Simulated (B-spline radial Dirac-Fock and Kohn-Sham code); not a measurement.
Z = 105 (dubnium), transition energy 66.9 keV. Method: a Dirac-Hartree-Slater potential of the neutral atom with a Latter tail (no hole, which puts coefficients of high multipoles low close above an edge), finite nucleus with surface currents. Computed with a B-spline atomic structure program. The K shell is not open to conversion at this energy. Subshells that would emit electrons below 1 keV are left out.

Q: A pure transition shows α(L) = 5630, L1/L2 = 0.0324 and L1/L3 = 0.0594. What is its multipolarity?
A. E1
B. M4
C. M1
D. E2
E. E3
F. E4
G. M2
H. M3

A: E. For comparison, α(L), L1/L2, L1/L3 are E1 0.367, 0.752, 0.872; E2 197, 0.0527, 0.0839; E4 76200, 0.0240, 0.0414; M1 44.2, 6.45, 323; M2 1060, 12.4, 2.69; M3 32800, 13.0, 0.261; M4 700000, 11.8, 0.0733.
